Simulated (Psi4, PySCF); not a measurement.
Relaxed torsion scan: SMILES c1ccc(c(c1)CC)OC. Scanned: dihedral C1–C2–C3–C4; all other coordinates were relaxed at GFN2-xTB. Points at φ and −φ are mirror images. Heavy atoms are numbered in the order of the SMILES CCc1ccccc1OC, hydrogens after them in the order of the atoms that carry them; the mirror image has the same energies with the sign of each dihedral reversed.

Computed with: RKS-LDA (SVWN5)/6-31G* = restricted LDA (SVWN5)/6-31G*, spherical d, density fitting // GFN2-xTB in PySCF 2.14.0; RKS-B3LYP/6-31G* = restricted B3LYP/6-31G*, spherical d, density fitting // GFN2-xTB run with PySCF 2.14.0; PBE-D3(BJ)/def2-SVP // GFN2-xTB (Psi4).

Energies relative to the lowest point of each profile, in kJ/mol:

```
φ / °  RKS-LDA (SVWN5)/6-31G*  RKS-B3LYP/6-31G*
-----  ----------------------  ----------------
-165                     18.8              21.4
-150                     14.0              16.5
-120                      1.7               3.0
-75                       3.6               2.7
-60                       5.0               4.9
-30                       3.8               5.5
-15                       1.3               3.6
45                        5.4               6.3
120                       1.7               3.0
135                       7.2               9.5
165                      18.8              21.4
180                      20.6              23.3
```

**Question.** What does PBE-D3(BJ)/def2-SVP give at the same points?

**Answer.** -165: 20.0; -150: 15.7; -120: 2.9; -75: 3.4; -60: 5.6; -30: 5.3; -15: 2.9; 45: 6.6; 120: 2.9; 135: 9.1; 165: 20.0; 180: 21.6 (kJ/mol).
